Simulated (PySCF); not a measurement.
Al(H)(OH)2(AsH3) (AlAsH₆O₂), SMILES [AsH3].[OH][AlH][OH] (of its parts, which are bonded in the computed structure), neutral, multiplicity 1. Atoms are numbered in the order given.

```xyz
10

Al    -0.7236     0.1311     1.2796
H     -1.3971    -1.2525     1.6320
O      0.5734     0.7920     2.1944
H      0.9766     0.3590     2.9517
O     -1.6330     1.2416     0.3253
H     -1.4142     2.1776     0.2863
As     0.5276    -0.5315    -1.0958
H      1.6390    -1.4897    -1.5028
H      1.1019     0.6866    -1.7945
H     -0.4330    -0.9143    -2.2049
```

Geometry optimised at B3LYP-D3(BJ)/def2-SVP. The structure was generated by enumeration; whether it is a known compound was not checked. One conformer was computed; it need not be the lowest.

Calculation: HF/pcSseg-1 run with PySCF.

GIAO shieldings, no solvent; atoms listed in one row are averaged. δ = σ(ref) − σ: ¹H against TMS (σ = 31.99 ppm); ¹⁷O against H2O (σ = 333.0 ppm); ⁷⁵As against AsH3 (σ = 1982.6 ppm), references at their B3LYP-D3(BJ)/def2-TZVP geometries, non-relativistic.

**Question.** Estimate the chemical shifts. (Estimate from the structure and the level; the computed values follow.)

**Answer.** 
```json
[
 {"nucleus": "¹H", "atoms": "H2", "count": "1", "δ (ppm)": "4.11"},
 {"nucleus": "¹H", "atoms": "H8, H9, H10", "count": "3", "δ (ppm)": "3.70"},
 {"nucleus": "¹H", "atoms": "H4", "count": "1", "δ (ppm)": "1.64"},
 {"nucleus": "¹H", "atoms": "H6", "count": "1", "δ (ppm)": "1.42"},
 {"nucleus": "¹⁷O", "atoms": "O5", "count": "1", "δ (ppm)": "16.4"},
 {"nucleus": "¹⁷O", "atoms": "O3", "count": "1", "δ (ppm)": "12.4"},
 {"nucleus": "⁷⁵As", "atoms": "As7", "count": "1", "δ (ppm)": "88.7"}
]
```
